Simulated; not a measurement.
Al+, configuration [He] 2s1 2p6 3s2 4s1 (not the ground configuration). Method: scalar-relativistic Kohn-Sham, BP86, spin-polarised, spherical densities, finite nucleus; open shells are filled with parallel spins first; Fermi nuclear charge, rms radius 3.061 fm; computed with a radial shooting solver on a logarithmic mesh with Libxc functionals.

Local quantities along the radius. ELF = 1/(1 + alpha^2) is the electron localisation function; alpha = (tau - tau_W)/tau_unif compares the Pauli kinetic energy density with that of the uniform gas (summed over spins); r v_xc is r times the local exchange-correlation potential of spin up (hartree bohr). tau is taken from the large components.

r (bohr)    ELF      alpha   r v_xc
0.005745  1.000   0.009368  -0.1000
0.00748   1.000   0.009891  -0.1173
0.00974   1.000    0.01066  -0.1391
0.01268   1.000    0.01179  -0.1662
0.01651   1.000    0.01346  -0.1994
0.0215    1.000    0.01604  -0.2392
0.028     1.000    0.02019  -0.2855
0.03646   0.999    0.02725  -0.3373
0.04786   0.998    0.04083  -0.3936
0.06232   0.995    0.06798  -0.4462
0.08115   0.983     0.1303  -0.4895
0.1057    0.922     0.2909  -0.5155
0.1376    0.660     0.7175  -0.5200
0.1792    0.299      1.532  -0.5088
0.2333    0.240      1.781  -0.5310
0.3038    0.461      1.081  -0.6699
0.3955    0.718     0.6272  -0.7981
0.5192    0.805     0.4925  -0.8626
0.676     0.755     0.5694  -0.8374
0.8803    0.434      1.143  -0.7250
1.146     0.097      3.057  -0.5925
1.493     0.229      1.837  -0.6307
1.944     0.859     0.4046  -0.6883
2.531     0.493      1.015  -0.6261
3.295     0.042      4.780  -0.4551
4.291     0.569     0.8710  -0.7359
5.632     0.995    0.07177  -0.7053
7.334     1.000    0.01008  -0.5484
9.55      1.000   0.002037  -0.2948
12.43     1.000  0.0004484  -0.2119

On this mesh the ELF has minima near r = 0.21, 1.3, 3.3 bohr, which separate the shells, and maxima near 0.52 (0.80), 1.9 (0.86).

The run behind this took 0.16 s on one thread (processor not recorded).
